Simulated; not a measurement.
Species: neutral thorium. Configuration: [Rn] 6d2 7s2.

All-electron calculation, scalar-relativistic Kohn-Sham, PBE, spin-polarised, spherical densities, finite nucleus; open shells are filled with parallel spins first (spin-orbit coupling, left out, can overturn this in heavy ions); Fermi nuclear charge, rms radius 5.7848 fm. Program: a radial shooting solver on a logarithmic mesh with Libxc functionals.

Energy parts (eV):
| part | energy |
|---|---|
| total | -719291.67 |
| kinetic | 837483.89 |
| electron-nucleus | -1813115.20 |
| Hartree | 268673.92 |
| exchange-correlation | -12334.29 |

Orbitals (lengths in bohr, moments of r in powers of bohr; <r^-3> diverges for s and p1/2):
| orbital | occ. | eigenvalue (eV) | <r^2> | <r^-3> | <r> |
|---|---|---|---|---|---|
| 1s up | 1 | -109910.0 | 0.0002786 | - | 0.01410 |
| 1s down | 1 | -109910.0 | 0.0002786 | - | 0.01410 |
| 2s up | 1 | -20383.70 | 0.004174 | - | 0.05924 |
| 2s down | 1 | -20383.68 | 0.004174 | - | 0.05924 |
| 2p up | 3 | -17070.78 | 0.003689 | 43280 | 0.05487 |
| 2p down | 3 | -17070.75 | 0.003689 | 43280 | 0.05487 |
| 3s up | 1 | -5109.147 | 0.02673 | - | 0.1528 |
| 3s down | 1 | -5109.137 | 0.02673 | - | 0.1528 |
| 3p up | 3 | -4183.539 | 0.02843 | 10410 | 0.1565 |
| 3p down | 3 | -4183.528 | 0.02843 | 10410 | 0.1565 |
| 3d up | 5 | -3350.204 | 0.02364 | 1179 | 0.1422 |
| 3d down | 5 | -3350.185 | 0.02364 | 1179 | 0.1422 |
| 4s up | 1 | -1284.469 | 0.1242 | - | 0.3318 |
| 4s down | 1 | -1284.447 | 0.1242 | - | 0.3318 |
| 4p up | 3 | -981.6386 | 0.1442 | 2701 | 0.3565 |
| 4p down | 3 | -981.6179 | 0.1442 | 2701 | 0.3565 |
| 4d up | 5 | -666.6250 | 0.1581 | 277.6 | 0.3707 |
| 4d down | 5 | -666.5999 | 0.1581 | 277.6 | 0.3707 |
| 4f up | 7 | -329.3703 | 0.1610 | 61.16 | 0.3702 |
| 4f down | 7 | -329.3428 | 0.1610 | 61.16 | 0.3702 |
| 5s up | 1 | -282.8215 | 0.5437 | - | 0.6976 |
| 5s down | 1 | -282.7392 | 0.5437 | - | 0.6976 |
| 5p up | 3 | -190.5314 | 0.6908 | 618.0 | 0.7848 |
| 5p down | 3 | -190.4567 | 0.6909 | 617.8 | 0.7848 |
| 5d up | 5 | -90.8490 | 0.9795 | 50.96 | 0.9287 |
| 5d down | 5 | -90.7834 | 0.9787 | 50.96 | 0.9285 |
| 6s up | 1 | -45.8855 | 2.644 | - | 1.539 |
| 6s down | 1 | -45.5328 | 2.616 | - | 1.531 |
| 6p up | 3 | -23.5673 | 3.992 | 101.4 | 1.885 |
| 6p down | 3 | -22.9004 | 3.932 | 104.0 | 1.870 |
| 6d up | 2 | -3.4583 | 11.35 | 3.933 | 3.107 |
| 6d down | 0 | -2.5411 | 12.35 | 3.817 | 3.215 |
| 7s up | 1 | -4.6986 | 18.12 | - | 4.010 |
| 7s down | 1 | -3.9578 | 19.51 | - | 4.152 |

The highest occupied level is 6d up at -3.458 eV. Summed over all electrons, <r^2> = 109.8 bohr^2, which gives a Langevin (diamagnetic) susceptibility term of -87 x 10^-6 cm^3/mol. For comparison, the ionisation energy in NIST's Atomic Spectra Database is 6.307 eV (measured). In exact Kohn-Sham theory the highest level is minus the ionisation energy, but local and semilocal functionals leave it too shallow, through self-interaction and a potential that decays too fast; potentials with the right tail come closer. The spin density at the nucleus is -1.66 e/bohr^3 (1s 0.03, 2s -0.54, 3s -0.01, 4s 0.45, 5s -0.10, 6s -15.70, 7s 14.20).

Run time: the calculation behind this needed 0.34 s on one thread (processor not recorded).
